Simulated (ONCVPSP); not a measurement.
# Pseudopotential generation for zinc (Zn): ONCV, PBE, scalar-relativistic.

Zn, optimised norm-conserving Vanderbilt (ONCV), made with ONCVPSP 4.0.1 (PBE, scalar-relativistic). Core [Ne], reference 3s2 3p6 3d10 4s1.75 4p0.25. Waves: 3s+4s: rc 1.05 bohr, ncon 5, nbas 9, qcut 11 1/bohr, 2 projectors; 3p+4p: rc 1.40 bohr, ncon 4, nbas 7, qcut 12.3 1/bohr, 2 projectors; 3d: rc 0.95 bohr, ncon 5, nbas 10, qcut 17.1 1/bohr, 2 projectors, debl 1.4 Ha. Local part: polynomial inside 0.75 bohr (lpopt 1, dvloc0 3 Ha). Core correction: polynomial model core, fcfact 0.35.

All-electron outer shells of the reference configuration (PBE, scalar-relativistic, ld1.x):

| shell | level (eV) | outermost node (bohr) | outermost maximum (bohr) |
| --- | --- | --- | --- |
| 2s | -1158.92 | 0.07 | 0.19 |
| 2p | -1004.62 | – | 0.15 |
| 3s | -129.85 | 0.28 | 0.59 |
| 3p | -84.02 | 0.25 | 0.59 |
| 3d | -10.75 | – | 0.57 |
| 4s | -6.38 | 0.85 | 2.09 |
| 4p | -1.41 | 0.92 | 3.04 |

Q: Does the generator finish with these settings?

A: Yes, a potential is produced and its reference levels are reproduced.

Q: Estimate the cutoffs (Ha) at which the residual kinetic energy of the hardest occupied pseudo-wave falls to 1 and 0.1 mHa per electron.

A: 117 Ha and 131 Ha.

Q: What does a ghost test show?

A: No bound ghost flagged; no localised positive-energy state flagged.

Q: Which valence shell sets the plane-wave cutoff?

A: 3d: 117 Ha for 1 mHa per electron, against 52 Ha for 3s.

Its largest configuration-test error is +16 meV (3s2 3p5 3d10 4s2 4p0). 1 of 4 tests not solved or not reliable.

The ONCVPSP run behind this took 4.7 s of wall time on one thread (processor not recorded).
